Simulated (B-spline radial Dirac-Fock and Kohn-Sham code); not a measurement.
**Photoemission from U at 1250 eV, detector at θ = 54.7°, φ = 180°**

System: neutral uranium, [Rn] 5f3 6d1 7s2. The computed values come from a radial B-spline solver: Dirac-Hartree-Slater photoionisation with a Latter tail; cross sections with all multipoles, angular parameters from the dipole term and its interference with E2. Thresholds are tabulated edges, those marked * orbital energies of the model. For linearly polarised light dσ/dΩ = σ/(4π) [1 + β P₂(cos θ) + (δ + γ cos²θ) sin θ cos φ], with θ from the polarisation vector and φ the angle between the beam and the projection of the electron momentum on the plane normal to the polarisation. The dipole factor is 1 + βP₂ and the non-dipole term is the rest of the bracket. Open shells are filled statistically over j.

Input file task.json (cfg lists n, l and occupation; rrms is the nuclear radius in fm):

```json
{"items": [{
  "Z": 92,
  "q": 0,
  "cfg": [[1, 0, 2], [2, 0, 2], [2, 1, 6], [3, 0, 2], [3, 1, 6], [3, 2, 10], [4, 0, 2], [4, 1, 6], [4, 2, 10], [4, 3, 14], [5, 0, 2], [5, 1, 6], [5, 2, 10], [5, 3, 3], [6, 0, 2], [6, 1, 6], [6, 2, 1], [7, 0, 2]],
  "A": 238,
  "rrms": 5.8571,
  "do": "xps",
  "hv": [56.8, 67.7, 80, 100, 101.0, 126.0, 150, 152.0, 174.0, 374.0, 464.0, 800, 847.0, 1000, 1250.0, 1253.6, 1440.0, 2350.0, 3180.0, 4000, 4030.0, 4230.0, 5414.7, 5740.0, 5790.0, 5910.0, 7190.0, 12500.0, 13900.0],
  "edges": {"K": 115606.0, "L1": 21757.0, "L2": 20948.0, "L3": 17166.0, "M1": 5548.0, "M2": 5182.0, "M3": 4303.0, "M4": 3728.0, "M5": 3552.0, "N1": 1439.0, "N2": 1271.0, "N3": 1043.0, "N4": 778.3, "N5": 736.2, "N6": 388.2, "N7": 377.4, "O1": 321.0, "O2": 257.0, "O3": 192.0, "O4": 102.8, "O5": 94.2}
}]}
```

Command: `python xray2_run.py task.json out`

| subshell | threshold (eV) | σ (kb) | β | γ | δ | dipole factor | non-dipole term | dσ/dΩ (kb/sr) |
| --- | --- | --- | --- | --- | --- | --- | --- | --- |
| 4p3/2 | 1043.0 | 132 | 0.31 | 0.05 | 0.150 | 1.000 | -0.135 | 9.08 |
| 4d3/2 | 778.3 | 184 | 0.30 | 0.17 | 0.117 | 1.000 | -0.142 | 12.5 |
| 4d5/2 | 736.2 | 288 | 0.67 | 0.23 | 0.080 | 1.001 | -0.128 | 20.0 |
| 4f5/2 | 388.2 | 445 | 0.83 | -0.01 | 0.040 | 1.001 | -0.031 | 34.4 |
| 4f7/2 | 377.4 | 571 | 0.86 | -0.01 | 0.042 | 1.001 | -0.033 | 44.0 |
| 5s | 321.0 | 12.9 | 1.60 | 0.66 | 0.002 | 1.001 | -0.182 | 0.844 |
| 5p1/2 | 257.0 | 11.1 | 1.22 | 0.61 | 0.008 | 1.001 | -0.172 | 0.729 |
| 5p3/2 | 192.0 | 38.8 | 1.21 | 0.34 | 0.009 | 1.001 | -0.101 | 2.78 |
| 5d3/2 | 102.8 | 41.2 | 0.95 | 0.13 | 0.003 | 1.001 | -0.037 | 3.16 |
| 5d5/2 | 94.20 | 61.4 | 1.20 | 0.09 | 0.002 | 1.001 | -0.026 | 4.76 |
| 5f5/2 | 8.23* | 7.24 | 1.03 | 0.04 | 0.038 | 1.001 | -0.041 | 0.553 |
| 5f7/2 | 7.24* | 9.07 | 1.04 | 0.04 | 0.040 | 1.001 | -0.044 | 0.691 |
| 6s | 51.67* | 2.95 | 1.64 | 0.60 | 0.001 | 1.001 | -0.164 | 0.196 |
| 6p1/2 | 33.53* | 2.19 | 1.34 | 0.58 | -0.004 | 1.001 | -0.154 | 0.148 |
| 6p3/2 | 23.99* | 6.70 | 1.28 | 0.32 | 0.002 | 1.001 | -0.089 | 0.486 |
| 6d3/2 | 4.31* | 0.306 | 1.01 | 0.11 | -0.001 | 1.001 | -0.029 | 0.0237 |
| 6d5/2 | 3.72* | 0.410 | 1.25 | 0.07 | 0.000 | 1.001 | -0.019 | 0.0320 |
| 7s | 5.54* | 0.306 | 1.64 | 0.59 | 0.001 | 1.001 | -0.161 | 0.0205 |
